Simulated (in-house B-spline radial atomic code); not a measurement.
Ionisation energies with and without relativity, with size and susceptibility from the Dirac run. Dirac energy differences include first-order Breit, QED and recoil terms. NIST's values go from ground level to ground level; the uncertainty of those that are theory runs from under 0.1 % in few-electron ions to several per cent in heavy many-electron ones. Computed with an all-electron radial atomic-structure program (B-spline basis): non-relativistic Hartree-Fock and Dirac-Hartree-Fock, averages of the configuration (point nuclei without relativity, finite nuclei with it).

```
 ion      configuration  configuration after  ionisation non-relativistic (eV)  ionisation Dirac Breit and QED (eV)  tabulated value (eV)    tabulated kind  radius at density 0.001 (bohr)  diamagnetic susceptibility (10⁻⁶ cm³/mol)
 B2+           [He] 2s1                  1s2                             37.82                                37.82              37.93059          measured                           2.865                                    -2.7008
Mg2+       [He] 2s2 2p6         [He] 2s2 2p5                                 ?                                    ?                     ?          measured                               ?                                          ?
Ni2+           [Ar] 3d8             [Ar] 3d7                             34.78                                34.50                35.187          measured                           2.875                                    -12.151
Te2+  [Kr] 4d10 5s2 5p2    [Kr] 4d10 5s2 5p1                             26.14                                26.27                 27.84          measured                           3.963                                    -32.205
Ir2+      [Xe] 4f14 5d7        [Xe] 4f14 5d6                             29.93                                28.83                    28  tabulated theory                           3.577                                    -33.373
Es2+          [Rn] 5f11            [Rn] 5f10                                 ?                                    ?                     ?    semi-empirical                               ?                                          ?
Sg2+  [Rn] 5f14 6d3 7s1        [Rn] 5f14 6d3                             19.17                                24.07                  25.8    semi-empirical                           4.115                                    -48.452
```

Task: Fill in the row of Mg2+.

Result: ionisation non-relativistic (eV): 78.65; ionisation Dirac Breit and QED (eV): 78.61; tabulated value (eV): 80.1436; radius at density 0.001 (bohr): 2.174; diamagnetic susceptibility (10⁻⁶ cm³/mol): -3.7304.

Task: Fill in the row of Es2+.

Result: ionisation non-relativistic (eV): 31.01; ionisation Dirac Breit and QED (eV): 22.60; tabulated value (eV): 22.7; radius at density 0.001 (bohr): 3.516; diamagnetic susceptibility (10⁻⁶ cm³/mol): -41.835.

Run times: 28 timed runs behind this took 0.02 to 2.2 s of wall time each (median 0.2 s), on one thread (processor not recorded).
